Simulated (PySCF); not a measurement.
## Electron correlation in Th⁺ (thorium, charge +1)

[Rn] 6d1 7s2, 2D determinant. All numbers are calculated (PySCF 2.14, scalar relativity by spin-free X2C-1e, in cc-pVDZ-X2C (9s8p6d4f1g, 100 functions)). Frozen: [Kr] 4d10 4f14; 29 electrons correlated.

| level | correlation energy (mhartree) |
| --- | --- |
| CCSD | -587.88 |
| (T) | -17.64 |
| CCSD(T) | -605.52 |

Diagnostics: T1 = 0.12, D1 = 0.6961, largest double amplitude 0.114.

Spin-orbit coupling, absent here, splits the open shell strongly. T1 exceeds 0.03, a sign that the reference determinant is poor.

Cost of the coupled-cluster step: roughly 2.1 core-minutes, for 29 correlated electrons.

This basis was not built for core-valence correlation, so the inner-shell part is incomplete.
